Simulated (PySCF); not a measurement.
## A survey of 33S NMR shifts

Fast rotation and ring inversion assumed for equivalent nuclei, single conformer, relativity neglected, gas phase. Structure optimised with GFN2-xTB; shielding tensors at PBE0/pcSseg-1 (GIAO); PySCF.

Shieldings were converted by a linear fit to measured shifts: 33S: δ = 158.28 − 0.937σ (rms 33.3 ppm, 20 shifts vs sulfate, solution or neat liquid). A few per cent of atoms miss by over 2 rms, more outside the fitted compound classes.

Q: Give the 33S shifts of `COC[C@H](C)S(C)(=O)=O`.

A: 
| compound | environment | δ (ppm) |
| --- | --- | --- |
| COC[C@H](C)S(C)(=O)=O | sulfone sulfur | -26 |

Q: Match the shifts 686, 195, -16, -309, -554 ppm to `C[Si@@H]1CC=CSC1`, `C/C=C(/[SiH3])C(C)=S`, `C=C[Si]1(SC)CC1`, `Cc1cnns1`, `C[C@](F)(C#N)S(C)(=O)=O`.

A: 686: C/C=C(/[SiH3])C(C)=S (thione sulfur); 195: Cc1cnns1 (aromatic ring sulfur); -16: C[C@](F)(C#N)S(C)(=O)=O (sulfone sulfur); -309: C[Si@@H]1CC=CSC1 (sulfide sulfur); -554: C=C[Si]1(SC)CC1 (sulfur bonded to C, Si).

Time and hardware: 6 timed runs behind this (PBE0/pcSseg-1 NMR shielding; inputs of 10 to 21 atoms) needed 9.8 to 93 s of wall time each (median 50 s), on one thread of various Arm Neoverse and Intel Xeon processors (where recorded). Some hosts were shared with other jobs.
